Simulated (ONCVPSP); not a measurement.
## Before and after: ONCV potential for uranium (U)

ONCVPSP 4.0.1 input, shortened (lines: element, Z, core and valence counts, functional; n l f; lmax; l rc ep ncon nbas qcut; lloc lpopt rc5 dvloc0; l nproj debl; icmod fcfact rcfact), PBE, scalar-relativistic:

```
  U 92.00   13    5        4      upf
    1    0    2.00
    2    0    2.00
    2    1    6.00
    3    0    2.00
    3    1    6.00
    3    2   10.00
    4    0    2.00
    4    1    6.00
    4    2   10.00
    4    3   14.00
    5    0    2.00
    5    1    6.00
    5    2   10.00
    5    3    3.00
    6    0    2.00
    6    1    6.00
    6    2    1.00
    7    0    2.00
    3
    0    2.50    0.00    4    8    3.60
    1    2.85    0.00    4    8    5.10
    2    3.45    0.00    4    8    5.50
    3    1.75    0.00    3    8   11.60
    4    1    1.30    0.00
    0    2    2.50
    1    2    3.20
    2    2    1.50
    3    2    0.90
    3    6.00    1.60
```

Change: s: qcut 2.3; p: qcut 3.2; d: qcut 3.5; f: qcut 7.4.

Cutoffs: the cutoffs (Ha) at which the residual kinetic energy of the hardest occupied pseudo-wave falls to 1 and 0.1 mHa per electron; they do not see the model core or the augmentation charge, which bear on the density cutoff. Errors are all-electron minus pseudo energies relative to the spin-unpolarised reference configuration.

**Question.** What does the change do?

**Answer.** The potential gets neither clearly harder nor softer (42 Ha and 49 Ha → 27 Ha and 94 Ha); both files keep a bound ghost (s); the errors of the 3 common tests hardly move; the range in which the p phases agree narrows (upper end 3.0 → 0.4).

| quantity | base | changed |
| --- | --- | --- |
| cutoff, loose | 42 Ha | 27 Ha |
| cutoff, tight | 49 Ha | 94 Ha |
| loose cutoff by channel | s 5.6 Ha, p 4.8 Ha, d 5.0 Ha, f 42 Ha | s 5.6 Ha, p 4.6 Ha, d 4.5 Ha, f 27 Ha |
| bound ghosts | s | s |
| GHOST(+) flags under 300 eV | p at 84.5 eV, d at 103.2 eV | p at 82.6 eV, d at 127.5 eV |
| tests with a reliable result | 3 of 4 | 3 of 4 |
| error for 5f3 6s2 6p6 6d1 7s1, meV [ΔE 6.71 eV] | -7.2 | -7.4 |
| error for 5f3 6s2 6p6 6d1 7s0, meV [ΔE 18.75 eV] | -34 | -35 |
| error for 5f3 6s2 6p6 6d1.5 7s1.5, meV [ΔE 0.97 eV] | -4.8 | -4.4 |
| s: phases at 2.53 bohr within 0.05 rad from the reference energy up to (Ha; the scan ends near 5) | 4.0 | 3.9 |
| p: phases at 2.89 bohr within 0.05 rad from the reference energy up to (Ha; the scan ends near 5) | 3.0 | 0.4 |
| d: phases at 3.50 bohr within 0.05 rad from the reference energy up to (Ha; the scan ends near 5) | 3.0 | 3.3 |
| f: phases at 1.78 bohr within 0.05 rad from the reference energy up to (Ha; the scan ends near 5) | to the end of the scan | to the end of the scan |
| rms error of d²Exc/dni dnj with the model core, mHa | 2.78 | 2.88 |

 A true bound ghost makes a file unfit for plane-wave use even where its test errors are small: the radial tests pick states by their node count and pass the ghost by.

The phases are scanned on a grid, which can step over a narrow ghost, so a range of agreement may be shorter than given.

Of two timed runs behind this, the shorter took 6.4 s of wall time and the longer 6.6 s, on one thread (processor not recorded).
